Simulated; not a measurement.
Results of a calculation; reference values are marked as such.
Spin-orbit splitting of the highest occupied p, d or f shell (eV) across the periodic table, ions of charge +4 in their NIST ground configurations, period by period with the f blocks last; some elements are not shown. Code: a radial shooting solver on a logarithmic mesh with Libxc functionals. Model: Dirac Kohn-Sham, PBE, spin-unpolarised, spherical densities, finite nucleus; open shells are shared between the two j in proportion to 2j + 1; Fermi nuclear charge, rms radius of each element as measured or else 0.836 A^(1/3) + 0.57 fm.

F 0.117(2p)  Ne 0.176(2p)
Mg 0.359(2p)  Al 0.492(2p)  Si 0.659(2p)  P 0.930(2p)  S 1.28(2p)  Cl 0.207(3p)  Ar 0.276(3p)
K 0.361(3p)  Ca 0.464(3p)  Sc 0.587(3p)  Ti 0.734(3p)  V 0.0986(3d)  Cr 0.127(3d)  Mn 0.160(3d)  Fe 0.199(3d)  Co 0.245(3d)  Ni 0.298(3d)  Cu 0.359(3d)  Zn 0.429(3d)  Ga 0.509(3d)  Ge 0.598(3d)  As 0.740(3d)  Se 0.905(3d)  Br 0.819(4p)  Kr 0.987(4p)
Rb 1.18(4p)  Sr 1.40(4p)  Zr 1.92(4p)  Nb 0.269(4d)  Mo 0.325(4d)  Tc 0.388(4d)  Ru 0.459(4d)  Rh 0.538(4d)  Pd 0.626(4d)  Ag 0.724(4d)  Cd 0.831(4d)  In 0.949(4d)  Sn 1.08(4d)  Sb 1.27(4d)  Te 1.49(4d)  I 1.61(5p)  Xe 1.88(5p)
Cs 2.17(5p)  Ba 2.49(5p)  Lu 1.61(4f)  Hf 1.75(4f)  Ta 0.943(5d)  W 1.08(5d)  Re 1.24(5d)  Os 1.41(5d)  Ir 1.59(5d)  Pt 1.79(5d)  Au 2.00(5d)  Hg 2.22(5d)  Tl 2.47(5d)  Pb 2.72(5d)  Bi 3.11(5d)  Po 3.53(5d)  At 4.66(6p)  Rn 5.30(6p)
Fr 5.98(6p)  Ra 6.73(6p)  Lr 2.80(5f)  Rf 3.01(5f)  Db 1.88(6d)  Sg 2.13(6d)  Bh 2.38(6d)  Hs 2.66(6d)
La 2.84(5p)  Ce 3.23(5p)  Pr 0.452(4f)  Nd 0.516(4f)  Pm 0.585(4f)  Sm 0.659(4f)  Eu 0.739(4f)  Gd 0.824(4f)  Tb 0.916(4f)  Dy 1.01(4f)  Ho 1.12(4f)  Er 1.23(4f)  Tm 1.35(4f)  Yb 1.48(4f)
Ac 7.54(6p)  Th 8.41(6p)  Pa 0.852(5f)  U 0.976(5f)  Np 1.10(5f)  Pu 1.24(5f)  Am 1.38(5f)  Cm 1.53(5f)  Bk 1.69(5f)  Cf 1.85(5f)  Es 2.02(5f)  Fm 2.20(5f)  Md 2.39(5f)  No 2.59(5f)

Cost: 98 timed runs behind this took 0.03 to 0.17 s of wall time each (median 0.1 s), on one thread (processor not recorded).
